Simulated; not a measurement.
All-electron atom: neutral silver in [Kr] 4d10 5s1.

Calculated with a radial shooting solver on a logarithmic mesh with Libxc functionals: Dirac Kohn-Sham, PBEsol, spin-unpolarised, spherical densities, finite nucleus; Fermi nuclear charge, rms radius 4.5454 fm.

Energy parts (hartree):
total: -5314.59831
kinetic: 5561.20874
electron-nucleus: -12891.38876
Hartree: 2162.45013
exchange-correlation: -146.86842

Orbitals (lengths in bohr, moments of r in powers of bohr; <r^-3> diverges for s and p1/2; r(90%) holds 90 % of the orbital's charge):
orbital,occ.,eigenvalue (hartree),r(90%),<r^4>,<r>,<r^-3>,small-component weight
1s1/2,2,-929.7644,0.0558,4.457e-06,0.03112,-,2.96e-02
2s1/2,2,-136.8695,0.208,0.0007913,0.1346,-,6.20e-03
2p1/2,2,-127.2156,0.187,0.0005152,0.1141,-,6.22e-03
2p3/2,4,-120.7780,0.194,0.0005939,0.1192,3493,5.97e-03
3s1/2,2,-25.08420,0.543,0.03712,0.3685,-,1.74e-03
3p1/2,2,-21.24304,0.543,0.03675,0.3602,-,1.69e-03
3p3/2,4,-20.10688,0.559,0.04118,0.3711,626.8,1.62e-03
3d3/2,4,-13.29931,0.545,0.03732,0.3438,96.32,1.51e-03
3d5/2,6,-13.07042,0.550,0.03869,0.3474,90.67,1.49e-03
4s1/2,2,-3.48777,1.33,1.346,0.9119,-,4.43e-04
4p1/2,2,-2.27876,1.45,1.930,0.9794,-,3.84e-04
4p3/2,4,-2.09102,1.50,2.207,1.011,103.4,3.64e-04
4d3/2,4,-0.28638,2.29,13.80,1.403,8.932,2.08e-04
4d5/2,6,-0.26587,2.34,15.19,1.430,8.241,2.02e-04
5s1/2,1,-0.16251,4.81,233.1,3.134,-,3.74e-05

The highest occupied level is 5s1/2 at -4.422 eV. For comparison, the ionisation energy in NIST's Atomic Spectra Database is 7.576 eV (measured). In exact Kohn-Sham theory the highest level is minus the ionisation energy, but local and semilocal functionals leave it too shallow, through self-interaction and a potential that decays too fast; potentials with the right tail come closer. The electron density at the nucleus is 1.455e+05 e/bohr^3.

Beside tabulated values, note that spin-unpolarised runs miss the spin-polarisation part of the exchange energy of open shells.

The run behind this took 0.16 s (wall time) on one thread (processor not recorded).
